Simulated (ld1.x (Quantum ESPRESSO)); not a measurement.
**PW91 PAW dataset for zirconium, scalar-relativistic all-electron reference.**

ld1.x (Quantum ESPRESSO) 7.5 input, shortened:

```
&input
   title='Zr', zed=40., rel=1, dft='PW91', iswitch=3,
   config='[Kr] 4d2 5s1 5p1'
 /
 &inputp
   pseudotype=3, lpaw=.true., tm=.true., lloc=-1, rcloc=2.55,
   nlcc=.true., new_core_ps=.true., rcore=2.70,
   which_augfun='PSQ', rmatch_augfun_nc=.true.
 /
6
5S  1  0   1.00   0.00  2.60  3.00  0.0
5S  1  0   0.00   1.70  2.60  3.00  0.0
5P  2  1   1.00   0.00  3.50  4.05  0.0
5P  2  1   0.00   4.40  3.50  4.05  0.0
4D  3  2   2.00   0.00  2.25  2.60  0.0
4D  3  2   0.00   0.95  2.25  2.60  0.0
 &test
   configts(1)='4d2 5s1 5p1'
 /
```

All-electron outer shells of the reference configuration (PW91, scalar-relativistic, ld1.x):

| shell | level (eV) | outermost node (bohr) | outermost maximum (bohr) |
| --- | --- | --- | --- |
| 4s | -55.80 | 0.55 | 1.08 |
| 4p | -33.74 | 0.56 | 1.17 |
| 5s | -5.21 | 1.46 | 3.11 |
| 4d | -4.70 | 0.58 | 1.59 |
| 5p | -2.07 | 1.69 | 4.05 |

Q: Does this generation succeed?

A: No. ld1.x (Quantum ESPRESSO) 7.5 stopped with "new_paw_hamiltonian: negative rho": the spherical valence density built from the smooth waves and the augmentation charge turned negative at some radius.

The calculation behind this lasted 0.18 s of wall time on one thread (processor not recorded).
